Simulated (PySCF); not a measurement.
`InChI=1S/C4H4BrCl2F/c5-2-1(3(2)8)4(6)7/h1-4H/t1-,2+,3-/m1/s1`

Molfile (atoms numbered from 1):
```
C4H4BrCl2F
     RDKit          3D

 12 12  0  0  0  0  0  0  0  0999 V2000
   -1.1883   -0.7996    1.4565 F   0  0  0  0  0  0  0  0  0  0  0  0
   -1.2168   -0.5274    0.1325 C   0  0  1  0  0  0  0  0  0  0  0  0
   -0.9383    0.8742   -0.3138 C   0  0  1  0  0  0  0  0  0  0  0  0
   -0.6169    2.2376    0.9920 Br  0  0  0  0  0  0  0  0  0  0  0  0
    0.0869   -0.2071   -0.5498 C   0  0  1  0  0  0  0  0  0  0  0  0
    1.3530   -0.2354    0.2539 C   0  0  0  0  0  0  0  0  0  0  0  0
    2.0175   -1.8871    0.2595 Cl  0  0  0  0  0  0  0  0  0  0  0  0
    2.5443    0.8825   -0.4598 Cl  0  0  0  0  0  0  0  0  0  0  0  0
   -1.9750   -1.1246   -0.3608 H   0  0  0  0  0  0  0  0  0  0  0  0
   -1.4815    1.2718   -1.1592 H   0  0  0  0  0  0  0  0  0  0  0  0
    0.2161   -0.5456   -1.5714 H   0  0  0  0  0  0  0  0  0  0  0  0
    1.2001    0.0599    1.2944 H   0  0  0  0  0  0  0  0  0  0  0  0
  1  2  1  0
  2  3  1  0
  3  4  1  0
  3  5  1  0
  5  6  1  0
  6  7  1  0
  6  8  1  0
  5  2  1  0
  2  9  1  6
  3 10  1  6
  5 11  1  6
  6 12  1  0
M  END
```

Method used: TDDFT CAM-B3LYP/def2-SVPD circular dichroism and optical rotation, one conformer, gas phase in PySCF 2.14.0. Geometry: GFN2-xTB.

The molecule is flexible and this is one conformer; a measurement averages over conformers. The calculation is non-relativistic, which matters for the atoms heavier than Zn.

Assign R or S to each stereocentre.

C2 R, C3 S, C5 R.

Which excitations and rotatory strengths does the calculation give?

Rotatory strengths R in 10⁻⁴⁰ esu² cm², velocity form and length form (origin at the centre of mass); f in length form.
| state | E (eV) | λ (nm) | f | R (velocity) | R (length) | main |
| --- | --- | --- | --- | --- | --- | --- |
| 1 | 5.78 | 214 | 0.002 | -1.2 | -1.4 | HOMO→LUMO 0.87 |
| 2 | 6.08 | 204 | 0.003 | +1.5 | +0.9 | HOMO−1→LUMO 0.84 |
| 3 | 6.97 | 178 | 0.014 | -1.2 | -1.7 | HOMO−2→LUMO+1 0.40, HOMO−2→LUMO 0.21 |
| 4 | 7.06 | 176 | 0.001 | -2.1 | -1.4 | HOMO−3→LUMO+1 0.39, HOMO−3→LUMO 0.17 |
| 5 | 7.18 | 173 | 0.010 | -17.4 | -18.4 | HOMO→LUMO+1 0.20, HOMO−1→LUMO+1 0.13 |
| 6 | 7.34 | 169 | 0.008 | +9.6 | +11.1 | HOMO→LUMO+1 0.25, HOMO−2→LUMO+1 0.09 |
| 7 | 7.50 | 165 | 0.016 | +2.8 | +2.5 | HOMO−6→LUMO 0.16, HOMO−4→LUMO+1 0.12 |
| 8 | 7.52 | 165 | 0.024 | -3.4 | -3.0 | HOMO−2→LUMO+3 0.29, HOMO→LUMO+2 0.14 |

Among the states computed, the strongest CD band (largest |R|) is state 5. The largest dissymmetry factor in size, g = 4R/(D+G), with D and G the electric and magnetic dipole strengths, is -0.021 for state 4 (velocity form, f = 0.001), among bands with |R| over 0.5. The mirror image has the same energies and oscillator strengths and all R with the opposite sign.

Time and hardware: the PySCF run behind this (12 atoms in its input) needed 2.2 min of wall time on one thread of Arm Neoverse V2, with a peak memory of 1.2 GiB. The host was shared, so the time is rough.
